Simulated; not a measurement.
Rh4+, 41 electrons, occupied as [Kr] 4d5. Calculated with a radial shooting solver on a logarithmic mesh with Libxc functionals: scalar-relativistic Kohn-Sham, TASK exchange with Perdew-Wang LDA correlation, spin-unpolarised, spherical densities, finite nucleus; meta-GGA in the generalised Kohn-Sham scheme; Fermi nuclear charge, rms radius 4.4945 fm.

Normalised radial functions P(r) = r R(r), r in bohr:

```
   r/bohr * 3s (the largest magnitude, 1.8, reaches the edge; | marks zero)
 0.001967                             |  *
 0.002272                             |  *
 0.002624                             |  *
  0.00303                             |   *
   0.0035                             |   *
 0.004009                             |    *
  0.00463                             |    *
 0.005348                             |     *
 0.006176                             |     *
 0.007132                             |      *
 0.008237                             |      *
 0.009437                             |       *
   0.0109                             |       *
  0.01259                             |        *
  0.01454                             |        *
  0.01679                             |        *
  0.01939                             |        *
  0.02221                             |       *
  0.02565                             |      *
  0.02963                             |     *
  0.03421                             |  *
  0.03951                             |*
  0.04527                           * |
  0.05228                        *    |
  0.06038                     *       |
  0.06973                  *          |
  0.08053               *             |
    0.093              *              |
   0.1066              *              |
   0.1231                *            |
   0.1421                     *       |
   0.1641                           * |
   0.1895                             |    *
   0.2189                             |            *
   0.2508                             |                  *
   0.2896                             |                        *
   0.3345                             |                          *
   0.3863                             |                          *
   0.4461                             |                       *
   0.5111                             |                  *
   0.5903                             |             *
   0.6817                             |        *
   0.7873                             |    *
   0.9093                             |  *
     1.05                             |*
    1.203                             *
    1.389                             *
    1.605                             *
    1.853                             *
     2.14                             *
    2.472                             *
    2.832                             *
     3.27                             *
    3.777                             *
    4.362                             *
    5.037                             *
    5.818                             *
    6.665                             *
    7.697                             *
     8.89                             *
```

3s: eigenvalue -662.21 eV, 2 radial nodes at r = 0.0415, 0.172 bohr, <r> = 0.391 bohr, 90 % of the charge inside 0.576 bohr.

Time and hardware: the calculation behind this took 0.12 s on one thread (processor not recorded).
